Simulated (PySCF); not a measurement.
Species: C5H7FO.
Atom-mapped SMILES: `[CH3:1][C:2]1=[CH:3][C@H:4]([F:5])[CH2:6][O:7]1` (hydrogens: H8, H9, H10 on C1; H11 on C3; H12 on C4; H13, H14 on C6)

The same species was optimised twice, with GFN2-xTB and with PBE0-D3(BJ)/def2-SVP (PySCF), and the same property calculations (PySCF, gas phase) were run on both structures.

```csv
coordinate,GFN2-xTB,PBE0-D3(BJ)/def2-SVP,change
C2=C3 (Å),1.333,1.345,+0.012
C4–C6 (Å),1.538,1.527,-0.011
C2–O7 (Å),1.364,1.353,-0.011
C3–C4 (Å),1.495,1.489,-0.006
C1–C2 (Å),1.485,1.481,-0.004
C6–O7 (Å),1.422,1.424,+0.002
C4–F5 (Å),1.393,1.391,-0.002
C1–C2–O7 (°),116.1,115.0,-1.1
C2–O7–C6 (°),108.2,107.1,-1.1
C1–C2–C3 (°),130.0,130.9,+0.9
C2–C3–C4 (°),109.1,108.2,-0.9
C3–C4–C6 (°),101.6,101.1,-0.5
F5–C4–C6 (°),110.2,110.7,+0.5
C3–C2–O7 (°),113.9,114.1,+0.2
C3–C4–F5 (°),111.7,111.7,0.0
```

Rotational constants: A = 5653, B = 2020, C = 1644 MHz (GFN2-xTB) against A = 5522, B = 2061, C = 1704 MHz (PBE0-D3(BJ)/def2-SVP). Point groups within 0.08 Å: C1 and C1.

On the GFN2-xTB structure: lowest singlet, TDDFT (eV) 6.40 [wB97X-D/def2-SVPD]; lowest triplet, Tamm–Dancoff (eV) 4.35 [wB97X-D/def2-SVPD]; isotropic polarisability (au) 62.0 [wB97X-D/def2-SVPD]; HOMO (eV) -8.58 [wB97X-D/def2-SVPD]; LUMO (eV) 2.10 [wB97X-D/def2-SVPD]; dipole (D) 1.85 [wB97X-D/def2-SVPD]; HOMO (eV) -6.66 [PBE0/pcSseg-1]; LUMO (eV) 0.46 [PBE0/pcSseg-1]; dipole (D) 1.77 [PBE0/pcSseg-1]; GIAO shielding of C1 (ppm) 170.3 [PBE0/pcSseg-1]; GIAO shielding of C2 (ppm) 14.9 [PBE0/pcSseg-1]; GIAO shielding of C3 (ppm) 85.2 [PBE0/pcSseg-1]; GIAO shielding of C4 (ppm) 86.4 [PBE0/pcSseg-1]; GIAO shielding of F5 (ppm) 342.0 [PBE0/pcSseg-1]; GIAO shielding of C6 (ppm) 107.4 [PBE0/pcSseg-1]; GIAO shielding of O7 (ppm) 182.3 [PBE0/pcSseg-1].

Q: What do these properties become on the PBE0-D3(BJ)/def2-SVP structure?

A: 
```json
{"property": "lowest singlet, TDDFT (eV)", "level": "wB97X-D/def2-SVPD", "on GFN2-xTB": "6.40", "on PBE0-D3(BJ)/def2-SVP": "6.37", "change": "-0.03"}
{"property": "lowest triplet, Tamm–Dancoff (eV)", "level": "wB97X-D/def2-SVPD", "on GFN2-xTB": "4.35", "on PBE0-D3(BJ)/def2-SVP": "4.26", "change": "-0.09"}
{"property": "isotropic polarisability (au)", "level": "wB97X-D/def2-SVPD", "on GFN2-xTB": "62.0", "on PBE0-D3(BJ)/def2-SVP": "62.7", "change": "+0.7"}
{"property": "HOMO (eV)", "level": "wB97X-D/def2-SVPD", "on GFN2-xTB": "-8.58", "on PBE0-D3(BJ)/def2-SVP": "-8.59", "change": "-0.01"}
{"property": "LUMO (eV)", "level": "wB97X-D/def2-SVPD", "on GFN2-xTB": "2.10", "on PBE0-D3(BJ)/def2-SVP": "2.02", "change": "-0.08"}
{"property": "dipole (D)", "level": "wB97X-D/def2-SVPD", "on GFN2-xTB": "1.85", "on PBE0-D3(BJ)/def2-SVP": "1.96", "change": "+0.11"}
{"property": "energy, GFN2-xTB geometry as zero (kcal/mol)", "level": "wB97X-D/def2-SVPD", "on GFN2-xTB": "0.0", "on PBE0-D3(BJ)/def2-SVP": "-0.8", "change": "-0.8"}
{"property": "HOMO (eV)", "level": "PBE0/pcSseg-1", "on GFN2-xTB": "-6.66", "on PBE0-D3(BJ)/def2-SVP": "-6.67", "change": "-0.01"}
{"property": "LUMO (eV)", "level": "PBE0/pcSseg-1", "on GFN2-xTB": "0.46", "on PBE0-D3(BJ)/def2-SVP": "0.37", "change": "-0.09"}
{"property": "dipole (D)", "level": "PBE0/pcSseg-1", "on GFN2-xTB": "1.77", "on PBE0-D3(BJ)/def2-SVP": "1.89", "change": "+0.12"}
{"property": "energy, GFN2-xTB geometry as zero (kcal/mol)", "level": "PBE0/pcSseg-1", "on GFN2-xTB": "0.0", "on PBE0-D3(BJ)/def2-SVP": "-0.7", "change": "-0.7"}
{"property": "GIAO shielding of C1 (ppm)", "level": "PBE0/pcSseg-1", "on GFN2-xTB": "170.3", "on PBE0-D3(BJ)/def2-SVP": "168.4", "change": "-1.9"}
{"property": "GIAO shielding of C2 (ppm)", "level": "PBE0/pcSseg-1", "on GFN2-xTB": "14.9", "on PBE0-D3(BJ)/def2-SVP": "12.8", "change": "-2.1"}
{"property": "GIAO shielding of C3 (ppm)", "level": "PBE0/pcSseg-1", "on GFN2-xTB": "85.2", "on PBE0-D3(BJ)/def2-SVP": "84.4", "change": "-0.8"}
{"property": "GIAO shielding of C4 (ppm)", "level": "PBE0/pcSseg-1", "on GFN2-xTB": "86.4", "on PBE0-D3(BJ)/def2-SVP": "89.4", "change": "+3.0"}
{"property": "GIAO shielding of F5 (ppm)", "level": "PBE0/pcSseg-1", "on GFN2-xTB": "342.0", "on PBE0-D3(BJ)/def2-SVP": "339.0", "change": "-3.0"}
{"property": "GIAO shielding of C6 (ppm)", "level": "PBE0/pcSseg-1", "on GFN2-xTB": "107.4", "on PBE0-D3(BJ)/def2-SVP": "105.6", "change": "-1.8"}
{"property": "GIAO shielding of O7 (ppm)", "level": "PBE0/pcSseg-1", "on GFN2-xTB": "182.3", "on PBE0-D3(BJ)/def2-SVP": "179.8", "change": "-2.5"}
```

The heavy atoms differ by 0.075 Å rms after alignment. Among bonds between heavy atoms C2=C3, C2–O7 and C4–C6 change most and about equally (-0.011 to +0.012 Å). Changes are differences of the printed values. Neither structure is proved a minimum here.

wB97X-D is run here without its empirical dispersion term; that term would change no orbital, density or response property at a fixed geometry.

Wall time of the runs with 14 atoms in the input: PBE0/pcSseg-1 NMR shielding (2 runs), 14 to 16 s each; TDDFT wB97X-D/def2-SVPD (2 runs), 53 to 64 s each; PBE0-D3(BJ)/def2-SVP geometry optimisation, 61 s. They ran on one thread (processor not recorded). The times give a sense of scale, and aren't a controlled comparison.
